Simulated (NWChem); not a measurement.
```
        SMILES   formula  geometry optimised at
-  -----------  --------  ---------------------
A  C(O)B(C#C)O   C3H5BO2          PBE0/def2-SVP
B   O(B(F)F)CC  C2H5BF2O          PBE0/def2-SVP
C     OCCB(F)F  C2H5BF2O          PBE0/def2-SVP
D     OB(CF)CF  C2H5BF2O          PBE0/def2-SVP
```

Problem. Rank by dipole moment, lowest first, as NWChem gives it at CAM-B3LYP/def2-TZVP. Flexible species stand in one conformer each, which need not be the lowest.

Solution. C (1.60 D), B (2.49 D), D (2.76 D), A (3.31 D)
